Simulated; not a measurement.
All-electron calculation, Dirac Kohn-Sham, PBEsol, spin-unpolarised, spherical densities, finite nucleus; open shells are shared between the two j in proportion to 2j + 1; Fermi nuclear charge, rms radius of each element as measured or else 0.836 A^(1/3) + 0.57 fm. Program: a radial shooting solver on a logarithmic mesh with Libxc functionals. Each species is in its NIST ground configuration. Rank Mo+, W+, Cr+, Sg+ by mean radius of the outermost orbital (bohr), largest first.

Answer. W+ 2.95, Sg+ 2.79, Mo+ 1.90, Cr+ 1.42.

Timing: 8 timed runs behind this took 0.08 to 0.24 s of wall time each (median 0.15 s), on one thread (processor not recorded).
